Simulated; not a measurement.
All-electron atom: N3+ in [He] 2s2. All-electron calculation, Dirac Kohn-Sham, PBEsol, spin-unpolarised, spherical densities, point nucleus. Program: a radial shooting solver on a logarithmic mesh with Libxc functionals.

Unscreened Slater integrals over Kohn-Sham orbitals (eV). Large and small components are both included. Empty in this configuration: 2p1/2.

| integral | value |
|---|---|
| F0(2s1/2,2s1/2) | 22.223 |
| F0(2s1/2,1s1/2) | 31.126 |
| G0(2s1/2,1s1/2) | 2.6431 |
| F0(2s1/2,2p1/2) | 22.899 |
| G1(2s1/2,2p1/2) | 13.861 |
| F0(1s1/2,1s1/2) | 111.82 |
| F0(1s1/2,2p1/2) | 33.021 |
| G1(1s1/2,2p1/2) | 4.4341 |
| F0(2p1/2,2p1/2) | 23.921 |

Timing: the calculation behind this took 0.03 s on one thread (processor not recorded).
